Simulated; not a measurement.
Born–Oppenheimer molecular dynamics of C₂H₁₂BNSi₂ (18 atoms, charge 0, multiplicity 1). It starts from a relaxed structure.

Computed with RKS PBE-D4/STO-3G.

```
ensemble                      : NVE (velocity Verlet)
time step                     : 0.5 fs
steps asked                   : 208
starting velocities drawn for : 500 K
seed                          : 568909
```

First frame:

```xyz
18
Properties=species:S:1:pos:R:3
B 0.419 -0.980 -1.831
C 0.737 -1.054 -0.331
Si 2.619 -0.942 -0.101
Si -0.049 0.427 0.551
N -1.829 0.290 0.368
C -2.572 1.401 1.067
H 0.722 -0.020 -2.452
H -0.127 -1.859 -2.401
H 0.379 -1.986 0.142
H 3.118 0.322 -0.618
H 3.284 -2.035 -0.794
H 2.936 -1.031 1.318
H 0.527 1.660 0.007
H 0.218 0.396 1.984
H -2.076 0.380 -0.662
H -2.343 2.435 0.703
H -2.335 1.366 2.151
H -3.666 1.243 0.952
```

What does the run give?

All steps were run.

* steps done: 208
* time covered: 104 fs
* mean temperature over the second half: 240 K
* spread of the potential energy over the second half: 4.4 meV per atom
* mean potential energy of the second half above the start: 30.0 meV per atom

The conserved energy stayed within 0.31 meV per atom of its start (net change 0.2 meV per atom), so the integration is sound. The temperature averaged 0.48 of the 500 K drawn at the start: a run that starts near a minimum puts about half its kinetic energy into the potential. A run of 0.1 ps of so small a system gives no equilibrium averages. Limits of this set-up: minimal basis.

What happens to the structure?

The same pairs are bonded in the first frame and the last. Pairs count as bonded within 1.25 times the sum of covalent radii (0.12 Å more for H–H). This is one draw of velocities; another would differ in detail.

How do temperature and energy run in time?


```
time (fs)  T (K)  potential energy less start (eV)  conserved less start (meV/atom)
      0.0    500                             0.000                             0.00
      5.0    219                             0.583                             0.15
     10.0    246                             0.528                             0.11
     15.0    279                             0.459                             0.18
     20.0    297                             0.423                             0.16
     25.0    201                             0.623                             0.24
     30.0    226                             0.572                             0.24
     35.0    202                             0.622                             0.26
     40.0    184                             0.658                             0.27
     45.0    275                             0.469                             0.19
     50.0    224                             0.574                             0.22
     55.0    207                             0.610                             0.21
     60.0    285                             0.448                             0.14
     65.0    258                             0.504                             0.16
     70.0    236                             0.547                             0.11
     75.0    222                             0.578                             0.17
     80.0    290                             0.436                             0.10
     85.0    231                             0.559                             0.14
     90.0    304                             0.408                             0.09
     95.0    189                             0.646                             0.13
    100.0    293                             0.430                             0.12
```

The run took 9.5 min on 1 thread of Arm Neoverse V2, with other jobs on the host, peak memory 0.092 GiB.
